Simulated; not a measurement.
Consider the formal exchange of groups at a B–C bond: `NB(Cl)CF` + `CCO` → `NB(O)Cl` + `CCCF`.

Isolated molecules relaxed with PBE0-D4/def2-TZVP; ΔE leaves out vibrations. CCSD(T)/CBS is the MP2 limit (def2-TZVPP, def2-QZVPP) plus CCSD(T) − MP2 in def2-TZVPP, frozen cores. DFT in def2-TZVPP. HSE06 is defined as in plane-wave codes. Each species was taken in one conformer, which may not be the lowest.

| level | ΔE (kJ/mol) | difference from CCSD(T)/CBS |
| --- | --- | --- |
| LDA (SPW92) | -184.5 | 2.5 |
| B97M-V | -188.0 | -1.0 |
| HSE06-D4 | -182.2 | 4.8 |
| BLYP | -176.5 | 10.5 |
| r2SCAN | -186.8 | 0.2 |
| CAM-B3LYP | -185.7 | 1.3 |
| CCSD/def2-SVP | -195.6 | -8.6 |
| CCSD(T)/def2-SVP | -195.0 | -8.0 |
| SCS-MP2/def2-TZVPP | -189.5 | -2.5 |
| MP2/def2-QZVPP | -193.6 | -6.6 |
| CCSD(T)/CBS | -187.0 | 0 |

Largest T1 diagnostic among the species: 0.011.

At CCSD(T), def2-SVP lies −8.0 kJ/mol from the extrapolated value and def2-TZVPP +0.4 kJ/mol. From BLYP to BHLYP (50 % exact exchange), in def2-TZVPP and without D4, ΔE moves by −12.0 kJ/mol.

CCSD(T)/CBS has its own doubt, a few kJ/mol and more with outer-core shells, so smaller differences from it don't rank the levels.

Wall-clock times of runs on species here (7 to 11 atoms): CCSD(T)/def2-SVP single point (4 runs), 1.9 to 6 s each; PBE0-D4/def2-TZVP vibrational analysis (4 runs), 63 s to 2.9 min each. They ran on 2 to 4 threads of Arm Neoverse V1 or Intel Xeon Platinum 8175M (where recorded). Some hosts were shared, and the program was a development build.
